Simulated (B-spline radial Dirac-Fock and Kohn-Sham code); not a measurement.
**Bh: L2-M23M23 lines in intermediate coupling**

System: the free bohrium atom, [Rn] 5f14 6d5 7s2 (predicted ground configuration).

Input of the calculation (task.json; shells as n, l, electrons):

```json
{"items": [{
  "Z": 107,
  "q": 0,
  "cfg": [[1, 0, 2], [2, 0, 2], [2, 1, 6], [3, 0, 2], [3, 1, 6], [3, 2, 10], [4, 0, 2], [4, 1, 6], [4, 2, 10], [4, 3, 14], [5, 0, 2], [5, 1, 6], [5, 2, 10], [5, 3, 14], [6, 0, 2], [6, 1, 6], [6, 2, 5], [7, 0, 2]],
  "A": 270,
  "rrms": 5.9733,
  "do": ["binding", "quiet", "double"]
}]}
```

Command: `python xray_run.py task.json out`

Level of theory: relaxed Dirac-Fock hole states (ΔSCF) with Breit and QED corrections and a finite nucleus; a radial B-spline solver. The two-hole levels come from diagonalising the Coulomb interaction among the jj configurations; intensities are independent-particle Coulomb rates. Kinetic energies are from the vacuum level. Correlation and solid-state effects are left out. Open outer shells are spectators and are not coupled to the holes.

```
kinetic energy (eV)  J  leading jj holes (weight)  leading LS term (weight)  intensity (%)
            15541.6  0                M2M2 (1.00)                ³P0 (0.66)           32.9
            17560.1  2                M2M3 (1.00)                ¹D2 (0.67)           45.3
            17574.3  1                M2M3 (1.00)                ³P1 (1.00)           21.0
            19544.2  0                M3M3 (1.00)                ¹S0 (0.66)            0.4
            19573.8  2                M3M3 (1.00)                ³P2 (0.67)            0.4
```

The strongest line, by its leading LS label ¹D2, lies at 17560.1 eV. The mean weight of the leading component is 1.00 in jj and 0.73 in LS coupling, so jj labels describe these levels better.
